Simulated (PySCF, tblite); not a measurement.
Isomers of C7H11OP, one GFN2-xTB conformer each. Single-point energies are computed at PBE0/pcSseg-1 (PySCF, gas phase, no added dispersion term), electronic only.

```json
{"SMILES": "C=C/C(OC)=P\\C1CC1", "GFN2-xTB relative energy (kcal/mol)": "59.5"}
{"SMILES": "C=CP(C#CC)COC", "GFN2-xTB relative energy (kcal/mol)": "78.1"}
{"SMILES": "C=C[C@@H]1C[P@]1(=O)C(=C)C", "GFN2-xTB relative energy (kcal/mol)": "39.5"}
{"SMILES": "COC1C=CP(C)C=C1", "GFN2-xTB relative energy (kcal/mol)": "44.1"}
{"SMILES": "COc1[pH]cc(C)c1C", "GFN2-xTB relative energy (kcal/mol)": "22.8"}
{"SMILES": "CCCPc1ccco1", "GFN2-xTB relative energy (kcal/mol)": "14.9"}
{"SMILES": "C=C[P@]1(=O)CC=C(C)C1", "GFN2-xTB relative energy (kcal/mol)": "0.4"}
{"SMILES": "C[C@H]1C=C[P@@](C)(=O)C=C1", "GFN2-xTB relative energy (kcal/mol)": "0.0"}
```

Conformers: `[CH2:1]=[CH:2]/[C:3]([O:4][CH3:5])=[P:6]\[CH:7]1[CH2:8][CH2:9]1` with C1–C2–C3–O4 2°, C2–C3–O4–C5 179°, C3–P6–C7–C8 -156°; `[CH2:1]=[CH:2][P:3]([C:4]#[C:5][CH3:6])[CH2:7][O:8][CH3:9]` with C1–C2–P3–C4 -29°, C2–P3–C7–O8 -71°, P3–C7–O8–C9 -176°; `[CH2:1]=[CH:2][C@@H:3]1[CH2:4][P@:5]1(=[O:6])[C:7](=[CH2:8])[CH3:9]` with C1–C2–C3–C4 -160°, C4–P5–C7–C8 151°; `[CH3:1][O:2][CH:3]1[CH:4]=[CH:5][P:6]([CH3:7])[CH:8]=[CH:9]1` with C1–O2–C3–C4 160°, O2–C3–C4–C5 169°, C4–C5–P6–C7 -139°, C5–P6–C8–C9 40°, O2–C3–C9–C8 -166°; `[CH3:1][O:2][c:3]1[pH:4][cH:5][c:6]([CH3:7])[c:8]1[CH3:9]` with C1–O2–C3–P4 -10°; `[CH3:1][CH2:2][CH2:3][PH:4][c:5]1[cH:6][cH:7][cH:8][o:9]1` with C1–C2–C3–P4 63°, C2–C3–P4–C5 167°, C3–P4–C5–C6 -108°; `[CH2:1]=[CH:2][P@:3]1(=[O:4])[CH2:5][CH:6]=[C:7]([CH3:8])[CH2:9]1` with C1–C2–P3–O4 1°, C2–P3–C5–C6 -84°, P3–C5–C6–C7 -17°, C6–C7–C9–P3 17°, C2–P3–C9–C7 83°; `[CH3:1][C@H:2]1[CH:3]=[CH:4][P@@:5]([CH3:6])(=[O:7])[CH:8]=[CH:9]1` with C1–C2–C3–C4 158°, C3–C4–P5–C6 88°, C4–P5–C8–C9 22°, C1–C2–C9–C8 -158°.

Q: What does PBE0/pcSseg-1 give for the same structures?

A: 
```tsv
SMILES	PBE0/pcSseg-1 E (Eh)	PBE0/pcSseg-1 (kcal/mol)	GFN2-xTB (kcal/mol)	point group
C=C[P@]1(=O)CC=C(C)C1	-689.33774	0.0	0.4	C1
C[C@H]1C=C[P@@](C)(=O)C=C1	-689.33598	1.1	0.0	near Cs
CCCPc1ccco1	-689.31655	13.3	14.9	C1
COc1[pH]cc(C)c1C	-689.30369	21.4	22.8	C1
COC1C=CP(C)C=C1	-689.28640	32.2	44.1	C1
C=C[C@@H]1C[P@]1(=O)C(=C)C	-689.27798	37.5	39.5	C1
C=C/C(OC)=P\C1CC1	-689.25530	51.7	59.5	C1
C=CP(C#CC)COC	-689.23088	67.1	78.1	C1
```

GFN2-xTB puts C[C@H]1C=C[P@@](C)(=O)C=C1 lowest instead; measured from each level's own lowest isomer, the values differ by up to 11.9 kcal/mol (COC1C=CP(C)C=C1: 44.1 against 32.2). As drawn, the lowest has a P=O bond, which the highest lacks; the highest has a C≡C bond, which the lowest lacks. Neighbours under 2.5 kcal/mol apart (C=C[P@]1(=O)CC=C(C)C1 and C[C@H]1C=C[P@@](C)(=O)C=C1) can change places with a better method, another conformer or zero-point energy.

Q: Which frontier levels, dipoles and rotational constants go with these structures?

A: 
```
                    SMILES  HOMO (eV, PBE0/pcSseg-1)  LUMO (eV)  dipole (D)       A, B, C (MHz)
     C=C[P@]1(=O)CC=C(C)C1                     -7.23      -0.57        4.01  2479, 977.4, 917.2
C[C@H]1C=C[P@@](C)(=O)C=C1                     -7.47      -0.85        5.17  2836, 967.5, 906.3
               CCCPc1ccco1                     -6.19       0.00        1.51  4173, 644.5, 624.2
          COc1[pH]cc(C)c1C                     -5.68      -0.56        0.77   2205, 1161, 776.6
           COC1C=CP(C)C=C1                     -6.42      -0.16        0.83  3747, 797.3, 711.4
C=C[C@@H]1C[P@]1(=O)C(=C)C                     -6.54      -0.83        3.95   1915, 1091, 853.8
         C=C/C(OC)=P\C1CC1                     -6.06      -1.66        0.59  2202, 935.5, 688.5
             C=CP(C#CC)COC                     -6.45      -0.01        2.68  2012, 728.4, 592.7
```

Q: What happens when harmonic zero-point energies from GFN2-xTB frequencies are added?

A: 
| SMILES | ZPE (kcal/mol) | electronic (kcal/mol) | with ZPE (kcal/mol) |
| --- | --- | --- | --- |
| C=C[P@]1(=O)CC=C(C)C1 | 100.3 | 0.0 | 0.0 |
| C[C@H]1C=C[P@@](C)(=O)C=C1 | 100.8 | 1.1 | 1.6 |
| CCCPc1ccco1 | 101.1 | 13.3 | 14.0 |
| COc1[pH]cc(C)c1C | 99.6 | 21.4 | 20.6 |
| COC1C=CP(C)C=C1 | 100.1 | 32.2 | 32.0 |
| C=C[C@@H]1C[P@]1(=O)C(=C)C | 99.7 | 37.5 | 36.9 |
| C=C/C(OC)=P\C1CC1 | 100.8 | 51.7 | 52.2 |
| C=CP(C#CC)COC | 98.1 | 67.1 | 64.9 |

The zero-point energies span 3.0 kcal/mol. The order is unchanged.

Wall time of the runs with 20 atoms in the input, where recorded: PBE0/pcSseg-1 NMR shielding in PySCF (8 runs), 40 s to 2.4 min each. They ran on one thread of various Arm Neoverse and Intel Xeon processors (where recorded). The times give a sense of scale. Some hosts were shared with other jobs.
